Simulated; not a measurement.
Harmonic frequencies (cm⁻¹) at PBE0-D4/def2-TZVP from the program: 36, 58, 63, 97, 137, 286, 334, 359, 396, 483, 495, 578, 610, 862, 935, 940, 944, 974, 1174, 1365, 1442, 1449, 1716, 1959, 2198, 2214, 2222, 3038, 3115, 3141.

Each molecule was computed in one conformer, which needn't be the lowest.

Question: Which molecule is it?
A. `C/C(O)=C\C=S`
B. `C[C](=O)[GaH][SiH3]`
C. `[SiH3]O/C=[CH]\[GaH2]`
D. `C=[CH][Ga]([OH])[SiH3]`

Answer: B.

Wall times of runs on species here: PBE0-D4/def2-TZVP vibrational analysis (4 runs), 2.2 to 5 min each. They ran on 4 threads of various Arm Neoverse and Intel Xeon processors (where recorded). Some shared hosts; development build.
